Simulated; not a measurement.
A set of 12 reactions (substitution), with CCSD(T)/CBS values in kJ/mol:

| reaction | ΔE |
| --- | --- |
| `F/C=N/[SiH3]` + `[OH][AlH2]` → `[AlH2][O]/C=N\[SiH3]` + H–F | -11.8 |
| `C[O][In]([SH])[SH]` + `O[SiH]([SiH3])S` → `CO[SiH]([SiH3])S` + `[OH][In]([SH])[SH]` | -13.3 |
| `[CH3][Ga]([F])[F]` + `[SiH3][O][Mg][SH]` → `C[S][Mg][O][SiH3]` + `[F][GaH][F]` | 81.6 |
| `CC(C)B(O)O` + `[OH][Ge][OH]` → `CC(C)[O][Ge][OH]` + `OBO` | 56.5 |
| `CO[SiH](O)S` + `[OH][SnH]([OH])[Cl]` → `C[O][SnH]([OH])[Cl]` + `O[SiH](O)S` | 4.1 |
| `CC(C)CCS` + HCl → `CC(C)Cl` + `CCS` | 10.6 |
| `FCSC[SiH3]` + `OBF` → `FBOC[SiH3]` + `FCS` | 65.9 |
| `C[Se][AlH2]` + `C=C1N[SiH2]1` → `C=C1[SiH2]N1C` + `[AlH2][SeH]` | 5.3 |
| `C[C@H](F)[Si@H](F)Cl` + `[NH]=[W](=[NH])([OH])[OH]` → `C[O][W](=[NH])(=[NH])[OH]` + `FC[SiH](F)Cl` | 63.3 |
| `CC[SiH2]SC` + `FC(F)(F)S` → `CSC(F)(F)F` + `CC[SiH2]S` | -15.6 |
| `CC(C)O[SiH3]` + `CCS` → `CCSC(C)C` + `O[SiH3]` | -30.0 |
| `CCSCc1ccccc1` + `CNBCl` → `CCN(C)BCl` + `SCc1ccccc1` | 17.6 |

Calculated with an electronic-structure code (gas phase, PBE0-D4/def2-TZVP geometries, no zero-point term in ΔE). CCSD(T)/CBS is the MP2 limit (def2-TZVPP, def2-QZVPP) plus CCSD(T) − MP2 in def2-TZVPP, frozen cores. This one scheme is used for every species. Double bonds are as drawn, so ΔE can hold a change between cis and trans. Functionals use def2-TZVPP. B3LYP here is the variant with VWN-RPA as its local correlation; programs differ in this. def2 core potentials past Kr. For Ga, Ge, In, Mg, Se, Sn, W outer-core shells are correlated without core-valence functions, which leaves a few kJ/mol of doubt a bond. Scalar relativity is left out up to krypton. Each species was taken in one conformer, which may not be the lowest.

Problem. Give the mean, mean absolute and largest difference (level minus CCSD(T)/CBS, kJ/mol) for: PBE-D4, r2SCAN-D4, PBE0-D4, B3LYP-D4, ωB97X-V, ωB97M-V, B3LYP, HF/def2-TZVPP, MP2/def2-TZVPP, SCS-MP2/def2-TZVPP, CCSD/def2-TZVPP, MP2/def2-QZVPP, HF/CBS(def2), MP2/CBS(def2). (Estimate.)

Solution. The calculation gave: 
| level | mean | mean absolute | largest |
| --- | --- | --- | --- |
| PBE-D4 | -0.6 | 3.2 | -7.4 |
| r2SCAN-D4 | 0.0 | 3.1 | 8.7 |
| PBE0-D4 | -0.2 | 2.4 | -5.6 |
| B3LYP-D4 | -1.8 | 5.0 | 9.1 |
| ωB97X-V | -0.6 | 4.0 | 9.3 |
| ωB97M-V | 0.7 | 2.9 | 9.0 |
| B3LYP | -2.3 | 7.3 | -17.2 |
| HF/def2-TZVPP | -3.6 | 9.9 | 22.7 |
| MP2/def2-TZVPP | 0.4 | 2.3 | -6.2 |
| SCS-MP2/def2-TZVPP | -1.1 | 2.1 | -5.4 |
| CCSD/def2-TZVPP | -0.3 | 2.9 | 7.4 |
| MP2/def2-QZVPP | 0.5 | 2.6 | -8.6 |
| HF/CBS(def2) | -3.9 | 10.2 | 23.0 |
| MP2/CBS(def2) | 0.8 | 3.2 | -10.5 |

The largest T1 diagnostic in the set is 0.020, for `[NH]=[W](=[NH])([OH])[OH]` (customary mark 0.02).

CCSD(T)/CBS is a level of theory with its own doubt, and the functionals carry their triple-zeta basis error, so these figures describe this set and don't rank the functionals.

Wall times of runs on species here (2 to 22 atoms): PBE-D4/def2-TZVPP single point (47 runs), 0.2 to 20 s each on 2 to 5 threads, plus one NVIDIA H100 GPU for 8 of the runs; B97M-V/def2-TZVPP single point (35 runs), 0.45 to 26 s each on 2 to 5 threads, plus one NVIDIA H100 GPU for 4 of the runs; MP2/def2-QZVPP single point (40 runs), 3.5 to 96 s each on 2 to 5 threads, plus one NVIDIA H100 GPU for 10 of the runs; PBE0-D4/def2-TZVP vibrational analysis (32 runs), 1.2 s to 10 min each on 2 to 4 threads, plus one NVIDIA H100 GPU for 2 of the runs. They ran on various AMD EPYC, Arm Neoverse and Intel Xeon processors (where recorded). Some hosts and some GPUs were shared, so the times are rough. The program was a development build.
